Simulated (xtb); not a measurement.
xtb input:

```bash
xtb mol.xyz --gfn 1 --sp --chrg -1 --uhf 0
```
mol.xyz:
```
7

B     -0.79352937     0.07341225    -0.00687668
N      0.75829670    -0.18305443     0.03438040
H     -1.31063212    -0.66990919    -0.85355781
H     -1.11257612     1.25287133    -0.29288637
H     -1.28302308    -0.18833522     1.10157951
H      1.19392406     0.45212424     0.69991940
H      1.17187716     0.06756860    -0.86133418
```

Which total energy does the run end on?

-7.47110 Eh (GFN1-xTB).
